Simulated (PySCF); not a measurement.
# Core-level binding energies of Cu(CO)(vinyl)

Cu(CO)(vinyl), C₃H₃CuO (singlet state).
Cartesian coordinates in Å at the PBE0-D3(BJ)/def2-SVP level; atoms count from 1:
```xyz
8
C3H3CuO angstrom
Cu    -0.0961   -0.4236    1.0218
C     -0.1303   -0.4165    2.8608
O     -0.1502   -0.4040    3.9905
C     -0.0572   -0.4177   -0.8832
C      0.1996    0.6567   -1.6486
H     -0.2544   -1.3432   -1.4496
H      0.4146    1.6475   -1.2275
H      0.2123    0.6150   -2.7479
```

Computed with delta-SCF UKS SCAN, pcX-2 on the ionised atom (unc-x2c-TZVPall on a metal), pcseg-1 elsewhere, spin-free X2C in PySCF. These are vertical core ionisation energies against the vacuum level, from separate self-consistent calculations with and without the core hole.

Task: Give the core binding energies atom by atom.

Result: 
```csv
atom(s),environment,level,binding energy (eV),2p1/2 (eV),above the level's lowest (eV),count
C4,"carbon bonded to C, Cu and H",C 1s,289.03,–,0.00,1
C5,carbon bonded to C and 2 H,C 1s,289.50,–,+0.47,1
Cu1,copper bonded to 2 C,Cu 2p3/2,939.20,959.86,0.00,1
```

Lowest listed C 1s: C4, bonded to C, H and Cu. Highest, 0.47 eV above it: C5, bonded to C and 2 H.

Task: Express the binding energy of Cu 2p3/2 of Cu1 in atomic units and per mole.

Result: 939.20 eV = 34.5150 Eh = 90619 kJ/mol.

The list is incomplete; no value stands for C 1s of C2 (hole states with ⟨S²⟩ of 1 or more are left out). Spin contamination (⟨S²⟩ against 0.75 for a pure doublet) is marked for C 1s of C4 (0.85), which makes this value less certain. The 2p values aren't plain energy differences: one relaxed spin-free 2p hole is combined with a matrix within the shell (ground-state 2p orbital-energy differences and spin–orbit coupling). 2p3/2, the mean of its two sublevels, lies a third of the splitting below the shell's mean and 2p1/2 two thirds above it; the statistical areas are 2:1. 2p1/2 minus 2p3/2 (ligand field included): Cu 20.65 eV. Satellites of the metal's 2p lines aren't described. No level of oxygen is listed. Isolated species at its PBE0-D3(BJ)/def2-SVP geometry, gas phase. Metal 2p energies of this one-determinant scheme are less reliable than its 1s energies.

Cost: the PySCF run behind this (8 atoms in its input) took 39 s (wall time) on one thread of Arm Neoverse V1, with a peak memory of 0.48 GiB. The host was shared, so the time is rough.
